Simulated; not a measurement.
A geometry optimisation was started from the structure below. [H3O4S]+ (intended: SMILES O=S(O)(O)=[OH+]), torsions set: O3-S2-O4-H7 = 60 deg, O3-S2-O5-H8 = 90 deg.

```xyz
8

O      0.1989    -1.3348    -1.0947
S      0.1039    -0.2479    -0.2189
O     -1.2877     0.3460    -0.0762
O      0.9652     0.9514    -0.5912
O      0.5070    -0.5420     1.2166
H     -1.8136     0.5254    -0.8653
H      1.0204     1.6990     0.0143
H      0.3057    -1.3969     1.6154
```
Charge +1, spin multiplicity 1.

Q: Does this structure survive relaxation with PBE-D3(BJ)/def2-TZVP, restricted, and what comes out?

A: After 11 energy evaluations the energy has fallen by 4.84 kcal/mol and the intended bonds are there. The end point (C1): minimum. The set torsions now read 54, 73°.

Final geometry:
Bond lengths (Å): O1–S2 1.415, S2–O3 1.566, S2–O4 1.544, S2–O5 1.551, O3–H6 0.989, O4–H7 0.988, O5–H8 0.988; angles (°): O1–S2–O3 115.5, O1–S2–O4 111.1, O1–S2–O5 118.9, O3–S2–O4 107.8, O3–S2–O5 100.9, O4–S2–O5 101.2, S2–O3–H6 111.9, S2–O4–H7 115.0, S2–O5–H8 113.6.

Another start of this set ends 1.01 kcal/mol lower at this level (same bonds; that end against this one: another conformation, H–O–S–O torsions 40/88° against 32/52/54/73/93°; C3). Bonds are judged by distance (1.2 times the sum of covalent radii, 1.32 for bridging hydrogen, 1.5 where pieces are held stiffly; atoms across a flat four-ring of two O, N, S or halogen bridges, and doubly bridged s-block atoms, are not joined).

The first relaxation and Hessian took around 4 core-minutes (rough).
